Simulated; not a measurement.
Born–Oppenheimer molecular dynamics of ClH4SbSi (7 atoms, charge 0, multiplicity 1). It starts from a relaxed structure.

Computed with RKS B3LYP-D4/def2-SVP.

```json
{
  "ensemble": "NVE (velocity Verlet)",
  "time step": "2 fs",
  "steps asked": "40",
  "starting velocities drawn for": "300 K",
  "seed": "467596"
}
```

First frame:

```xyz
7
Properties=species:S:1:pos:R:3
Si -0.887 0.421 -0.098
Sb 0.801 -1.492 0.465
Cl 2.203 -0.843 -1.398
H -1.582 0.061 -1.366
H -0.159 1.709 -0.262
H -1.896 0.540 0.997
H 1.582 -0.464 1.615
```

What does the run give?

The run went to its last step.

- steps done: 40
- time covered: 80 fs
- mean temperature over the second half: 132 K
- spread of the potential energy over the second half: 5.0 meV per atom
- mean potential energy of the second half above the start: 16.1 meV per atom

The conserved energy stayed within 1 meV per atom of its start (net change 0.76 meV per atom), so the integration is sound. The temperature averaged 0.44 of the 300 K drawn at the start: a run that starts near a minimum puts about half its kinetic energy into the potential. A step of 2 fs is long for free X–H stretches (periods near 10 fs) and can bias their spread and the temperature. A run of 0.08 ps of so small a system gives no equilibrium averages.

What happens to the structure?

The same pairs are bonded in the first frame and the last. Pairs count as bonded within 1.25 times the sum of covalent radii (0.12 Å more for H–H). Another seed would give other details.

How do temperature and energy run in time?


```tsv
time (fs)	T (K)	potential energy less start (eV)	conserved less start (meV/atom)
0.0	300	0.000	0.00
4.0	184	0.082	0.96
8.0	127	0.115	0.44
12.0	81	0.149	1.00
16.0	184	0.077	0.34
20.0	176	0.085	0.70
24.0	169	0.088	0.45
28.0	147	0.104	0.74
32.0	188	0.077	0.65
36.0	209	0.060	0.20
40.0	99	0.136	0.86
44.0	77	0.148	0.60
48.0	105	0.132	0.94
52.0	251	0.033	0.08
56.0	193	0.075	0.83
60.0	132	0.112	0.48
64.0	60	0.162	0.97
68.0	144	0.104	0.44
72.0	148	0.102	0.61
76.0	127	0.115	0.50
80.0	100	0.134	0.76
```

Run time: 110 s on 1 thread of Arm Neoverse V1, on a shared host, peak memory 0.15 GiB.
